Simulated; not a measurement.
Question: All-electron atom: Am I in [Rn] 5f7 7s2. All-electron calculation, scalar-relativistic Kohn-Sham, LDA (Slater exchange, Perdew-Zunger correlation), spin-polarised, spherical densities, finite nucleus; open shells are filled with parallel spins first (spin-orbit coupling, left out, can overturn this in heavy ions); Fermi nuclear charge, rms radius 5.9048 fm. Program: a radial shooting solver on a logarithmic mesh with Libxc functionals. Some entries of the table are withheld. Estimate them.

orbital,occ.,eigenvalue (eV),<r> (bohr),<1/r> (bohr^-1)
1s down,1,-125307.6,0.01302,129.8
1s up,1,-125307.6,0.01302,129.8
2s up,1,-23723.53,0.05463,30.64
2s down,1,-23723.49,0.05463,30.64
2p up,3,-19504.49,0.05133,25.16
2p down,3,-19504.45,0.05133,25.16
3s up,1,-6050.799,0.1410,11.27
3s down,1,-6050.110,0.1410,11.27
3p up,3,-4888.178,0.1459,9.734
3p down,3,-4887.464,0.1459,9.735
3d up,5,-3923.754,0.1329,8.999
3d down,5,-3923.176,0.1329,8.999
4s up,1,-1568.371,0.3043,4.931
4s down,1,-1567.859,0.3043,4.930
4p up,3,-1188.788,0.3291,4.303
4p down,3,-1188.314,0.3291,4.302
4d up,5,-822.6580,0.3408,3.887
4d down,5,-822.1381,0.3407,3.887
4f up,7,-440.6904,0.3340,3.548
4f down,7,-439.9624,0.3338,3.548
5s up,1,-352.9024,0.6266,2.250
5s down,1,-350.6237,0.6252,2.257
5p up,3,-233.4093,0.7073,1.931
5p down,3,-230.5413,0.7054,1.938
5d up,5,-112.1273,0.8256,1.608
5d down,5,-108.7200,0.8233,1.615
6s up,1,-52.0038,1.382,0.9568
6s down,1,-48.6734,1.395,0.9467
6p up,3,-23.8794,1.735,0.7459
6p down,3,-21.3771,1.774,0.7280
7s up,1,-4.2189,3.974,0.3144
7s down,1,-3.8005,4.151,0.2999
5f up,7,(1),1.340,1.017
5f down,0,(2),1.494,0.9662

Answer: 
(1) 5f up eigenvalue (eV): -3.7292
(2) 5f down eigenvalue (eV): -0.4964

The calculation behind this took 0.38 s (wall time) on one thread (processor not recorded).
